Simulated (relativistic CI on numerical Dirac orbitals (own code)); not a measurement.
Line list: Electric-dipole lines, Ds¹⁰⁷⁺

Method of calculation: Dirac-Coulomb-Breit CI, KLI orbitals optimised for each configuration, model QED, unscaled Slater integrals (own radial code, finite nucleus).

Configurations in the expansion (outside the closed core 1s2): 2s, 2p, 3s, 3p, 3d, 4s, 4p, 4d, 4f, 5s, 5p, 5d, 5f, 5g, 6s, 6p, 6d. Levels of other configurations are missing.

```
λ vac (nm)           Lower           Upper   A (s⁻¹)  log gf  S velocity/length
   0.03724   2p ²P°1/2 [2]    3d ²D3/2 [7]  9.35e+15   -0.11               1.00
   0.03974   2p ²P°3/2 [3]   4d ²D5/2 [14]  2.82e+15   -0.40               1.00
   0.04073    2s ²S1/2 [1]   3p ²P°1/2 [5]  5.46e+15   -0.57               1.00
   0.05297   2p ²P°3/2 [3]    3d ²D5/2 [8]  8.55e+15    0.33               1.00
   0.10215   3p ²P°3/2 [6]   5d ²D5/2 [21]  4.75e+14   -0.35               1.00
   0.10220    3d ²D3/2 [7]  5f ²F°5/2 [20]  6.57e+14   -0.21               1.00
   0.10764    3d ²D5/2 [8]  5f ²F°7/2 [23]  6.20e+14   -0.06               1.00
   0.10921   3p ²P°1/2 [5]   4d ²D3/2 [12]  5.65e+14   -0.39               0.99
   0.11394    2s ²S1/2 [1]   2p ²P°3/2 [3]  7.46e+14   -0.24               1.01
   0.14615   3p ²P°3/2 [6]   4d ²D5/2 [14]  9.32e+14    0.25               1.00
   0.14624    3d ²D3/2 [7]  4f ²F°5/2 [13]  1.89e+15    0.56               1.00
   0.15634    3d ²D5/2 [8]  4f ²F°7/2 [15]  1.86e+15    0.74               1.00
   0.18083   3p ²P°3/2 [6]    4s ²S1/2 [9]  5.72e+14   -0.25               1.01
   0.31404  4p ²P°3/2 [11]   5d ²D5/2 [21]  1.88e+14    0.22               1.00
   0.31427   4d ²D3/2 [12]  5f ²F°5/2 [20]  3.34e+14    0.47               1.00
   0.33298  4f ²F°5/2 [13]   5g ²G7/2 [22]  5.77e+14    0.88               1.00
   0.33303   4d ²D5/2 [14]  5f ²F°7/2 [23]  3.51e+14    0.67               1.00
   0.34167  4f ²F°7/2 [15]   5g ²G9/2 [24]  5.77e+14    1.00               1.00
   0.38375    3s ²S1/2 [4]   3p ²P°3/2 [6]  1.22e+14    0.03               1.01
   0.39161   3p ²P°1/2 [5]    3d ²D3/2 [7]  8.23e+13   -0.12               1.00
   0.39628  4p ²P°3/2 [11]   5s ²S1/2 [16]  1.85e+14   -0.06               1.01
   0.57879  5p ²P°3/2 [18]   6d ²D5/2 [29]  5.46e+13    0.22               1.00
   0.74040  5p ²P°3/2 [18]   6s ²S1/2 [25]  7.24e+13    0.08               1.01
   0.93045    4s ²S1/2 [9]  4p ²P°3/2 [11]  2.96e+13    0.19               1.01
   0.94698  4p ²P°1/2 [10]   4d ²D3/2 [12]  2.49e+13    0.13               1.01
    1.8555   5s ²S1/2 [16]  5p ²P°3/2 [18]  9.54e+12    0.29               1.01
    1.8862  5p ²P°1/2 [17]   5d ²D3/2 [19]  8.64e+12    0.27               1.01
    3.2606   6s ²S1/2 [25]  6p ²P°3/2 [27]  3.75e+12    0.38               1.02
    3.3125  6p ²P°1/2 [26]   6d ²D3/2 [28]  3.50e+12    0.36               1.02
    8.2040  5p ²P°3/2 [18]   5d ²D5/2 [21]  1.41e+11   -0.07               0.98
```

Terms are leading LS components. Brackets give the number of a level in order of energy, since labels repeat. The list gives strong lines, with weight on those to low levels. Levels whose partners in the same complex of configurations lie outside the list can be far off, and so can their lines. Rates are taken at the computed energies, electric ones in the length gauge. A velocity-to-length ratio far from 1 marks an uncertain rate.

At this charge energies of transitions that change n are usually good to better than 1 %, and those within a shell (Δn = 0) to a few per cent.

The run behind this took 1 s (wall time) on one thread (processor not recorded).
